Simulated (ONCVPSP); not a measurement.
**PBE ONCV dataset for gold, scalar-relativistic all-electron reference.**

The input file (ONCVPSP 4.0.1):

```
# ATOM AND REFERENCE CONFIGURATION
# atsym  z   nc   nv     iexc    psfile
  Au 79.00   11    3        4      upf
#
#   n    l    f
    1    0    2.00
    2    0    2.00
    2    1    6.00
    3    0    2.00
    3    1    6.00
    3    2   10.00
    4    0    2.00
    4    1    6.00
    4    2   10.00
    4    3   14.00
    5    0    2.00
    5    1    6.00
    5    2   10.00
    6    0    1.00
#
# PSEUDOPOTENTIAL AND OPTIMIZATION
# lmax
    2
#
#   l,   rc,      ep,       ncon, nbas, qcut
    0    1.85    0.00    4    8    4.30
    1    1.75    0.00    4    8    8.70
    2    1.50    0.00    3    6    5.70
#
# LOCAL POTENTIAL
# lloc, lpopt,  rc(5),   dvloc0
    4    5    1.05    2.00
#
# VANDERBILT-KLEINMAN-BYLANDER PROJECTORs
# l, nproj, debl
    0    2    3.80
    1    2    3.30
    2    2    0.50
#
# MODEL CORE CHARGE
# icmod, fcfact, rcfact
    3    4.50    1.40
#
# LOG DERIVATIVE ANALYSIS
# epsh1, epsh2, depsh
   -4.00    5.00    0.02
#
# OUTPUT GRID
# rlmax, drl
    6.00    0.01
#
# TEST CONFIGURATIONS
# ncnf
    4
# nvcnf
#   n    l    f
    3
    5    1    6.00
    5    2   10.00
    6    0    0.00
#
    3
    5    1    6.00
    5    2    9.00
    6    0    0.00
#
    3
    5    1    6.00
    5    2    8.00
    6    0    0.00
#
    3
    5    1    6.00
    5    2   10.00
    6    0    0.50
#
```

Command:

```bash
oncvpsp.x < Au.dat > Au.out
```

The program printed (shortened: citation, most of the input echo, consistency checks and plot data are left out):

```
ONCVPSP  (Optimized Norm-Conservinng Vanderbilt PSeudopotential)
scalar-relativistic version 4.0.1

#   n    l    f        energy (Ha)
    1    0    2.00    -2.9689259E+03
    2    0    2.00    -5.2382240E+02
    2    1    6.00    -4.5276778E+02
    3    0    2.00    -1.2363495E+02
    3    1    6.00    -1.0302982E+02
    3    2   10.00    -8.1043342E+01
    4    0    2.00    -2.6835011E+01
    4    1    6.00    -2.0080110E+01
    4    2   10.00    -1.1976524E+01
    4    3   14.00    -2.9811731E+00
    5    0    2.00    -3.9824900E+00
    5    1    6.00    -2.1969617E+00
    5    2   10.00    -2.5273410E-01
    6    0    1.00    -2.1176012E-01

Reference configufation results
  iterations    27
  all-electron total energy (Ha)   -1.90118705D+04

Begin loop to  construct optimized pseudo wave functions
and semi-local pseudopoentials for all angular momenta

   Wellstate for l =  0  n =  8
     eigenvalue =   3.5882
     asymptotic potential =   4.0882
     half-point radius =  3.3153

Calculating optimized projector #   1

 for l=   0

    Fraction of norm inside rc  0.150395
    Optimizing pswf for qcut=   4.30 a_B^-1,  ecut=   9.24 Ha

optimize: ERROR ps0norm > uunorm, code will stop
```

The run stopped because the continuity conditions at rc already need more norm inside rc than the all-electron wave has, so norm conservation cannot be met.

The run took about 0.38 s on one core of a shared server CPU.
